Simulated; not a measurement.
Task: Charge is removed step by step from the 5d down level of Po, starting from [Xe] 4f14 5d(up 5, down 5) 6s2 6p4. Level of theory: scalar-relativistic Kohn-Sham, PBE, spin-polarised, spherical densities, finite nucleus; open shells are filled with parallel spins first (spin-orbit coupling, left out, can overturn this in heavy ions); Fermi nuclear charge, rms radius 5.5628 fm (a radial shooting solver on a logarithmic mesh with Libxc functionals). At the starting occupation the eigenvalue is -33.038 eV. Estimate the energy to remove one whole electron from this level, the eigenvalue at the end, and how far E(n) bends from a straight line.

Result: Delta-SCF 39.322 eV; final eigenvalue -45.925 eV; the deviation from the straight line is -1.612 eV at 0.5 electron removed, the largest on the grid computed. Slater's transition state (half an electron removed) gives 39.267 eV. Integrating minus the eigenvalue over the occupation (Janak's theorem) gives 39.339 eV. In this scalar-relativistic scheme the density is built from large components alone, so the theorem holds only approximately. The mean slope of the eigenvalue, de/dn, is 12.9 eV per electron.

Timing: 9 timed runs behind this took 0.32 to 0.34 s of wall time each (median 0.33 s), on one thread (processor not recorded).
